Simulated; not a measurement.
All-electron atom: Tc II in [Kr] 4d(3/2: 4, 5/2: 1) 5p(1/2: 1, 3/2: 0) (not the ground configuration).

Calculated with a radial shooting solver on a logarithmic mesh with Libxc functionals: Dirac Kohn-Sham, PBE, spin-unpolarised, spherical densities, finite nucleus; Fermi nuclear charge, rms radius 4.4112 fm.

Energy parts (eV):
| part | energy |
|---|---|
| total | -116621.638 |
| kinetic | 121139.055 |
| electron-nucleus | -281457.595 |
| Hartree | 47186.536 |
| exchange-correlation | -3489.634 |

Orbitals (lengths in bohr, moments of r in powers of bohr):
orbital	occ.	eigenvalue (eV)	<r^4>
1s1/2	2	-20866.13	6.520e-06
2s1/2	2	-2983.676	0.001196
2p1/2	2	-2751.980	0.0007910
2p3/2	4	-2633.726	0.0008906
3s1/2	2	-526.8401	0.06034
3p1/2	2	-437.7939	0.06189
3p3/2	4	-418.0201	0.06825
3d3/2	4	-260.5168	0.06896
3d5/2	6	-256.7162	0.07117
4s1/2	2	-81.9879	2.433
4p1/2	2	-56.0078	3.657
4p3/2	4	-53.0656	4.060
4d3/2	4	-15.2921	21.14
4d5/2	1	-14.9932	22.13
5p1/2	1	-7.6228	397.5
5p3/2	0	-7.3878	435.4

The highest occupied level is 5p1/2 at -7.623 eV. The density falls to 0.001 e/bohr^3 at r = 4.47 bohr.

Time and hardware: the calculation behind this took 0.12 s of wall time on one thread (processor not recorded).
